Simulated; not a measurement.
Results of a calculation; reference values are marked as such.
Question: Species: Pu38+. Configuration: [Kr] 4d10 4f10. Level of theory: Dirac Kohn-Sham, exchange-only PBE, spin-unpolarised, spherical densities, finite nucleus; open shells fill j = l - 1/2 first; Fermi nuclear charge, rms radius 5.8948 fm (a radial shooting solver on a logarithmic mesh with Libxc functionals). Some entries of the table are withheld. Estimate them.

orbital,occ.,eigenvalue (eV),<1/r> (bohr^-1),r(max) (bohr)
1s1/2,2,-123267.4,127.3,0.007817
2s1/2,2,-24328.33,32.36,0.04699
2p1/2,2,-23555.39,(1),(2)
2p3/2,4,-19290.73,(3),(4)
3s1/2,2,-7183.237,11.78,0.1326
3p1/2,2,-6826.664,11.70,0.1225
3p3/2,4,-5832.358,9.325,0.1406
3d3/2,4,-5264.359,9.225,0.1079
3d5/2,6,-5064.431,8.756,0.1126
4s1/2,2,-2775.507,5.190,0.2914
4p1/2,2,-2612.409,5.094,(5)
4p3/2,4,-2332.318,4.288,(6)
4d3/2,4,-2072.401,4.137,0.3050
4d5/2,6,-2019.068,3.977,0.3141
4f5/2,6,(7),3.766,0.2605
4f7/2,4,(8),3.707,0.2642

Answer: 
(1) 2p1/2 <1/r> (bohr^-1): 32.36
(2) 2p1/2 r(max) (bohr): 0.03330
(3) 2p3/2 <1/r> (bohr^-1): 23.37
(4) 2p3/2 r(max) (bohr): 0.04249
(5) 4p1/2 r(max) (bohr): 0.2865
(6) 4p3/2 r(max) (bohr): 0.3194
(7) 4f5/2 eigenvalue (eV): -1684.503
(8) 4f7/2 eigenvalue (eV): -1669.281

Run time: the calculation behind this took 0.15 s on one thread (processor not recorded).
